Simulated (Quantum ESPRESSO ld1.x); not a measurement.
Results of a calculation; reference values are marked as such.
Task: The aim is the astatine ion At2+ in [Hg] 6p3. What will ld1.x (Quantum ESPRESSO 7.5) do with this input?

```
 &input
    zed=85.0,
    iswitch=1,
    rel=1,
    dft='PZ',
    config='[Zn] 6p3',
    prefix='ld1',
    max_out_wfc=37,
    file_charge='ld1.rho',
 /
```

Result: Refused. The program stops in el_config with "wrong core: Zn": the cores known are He, Ne, Ar, Kr, Xe, Hg and Rn.

Output (excerpt):

```
     Program LD1 v.7.5 starts

 %%%%%%%%%%%%%%%%%%%%%%%%%%%%%%%%%%%%%%%%%%%%%%%%%%%%%%%%%%%%%%%%%%%%%%%%%%%%%%
     Error in routine el_config (1):
     wrong core: Zn
 %%%%%%%%%%%%%%%%%%%%%%%%%%%%%%%%%%%%%%%%%%%%%%%%%%%%%%%%%%%%%%%%%%%%%%%%%%%%%%

     stopping ...
```

Run on one thread of a shared host, so times are rough (Intel(R) Xeon(R) Processor @ 2.60GHz): 0.31 s of CPU time, 1 s wall.
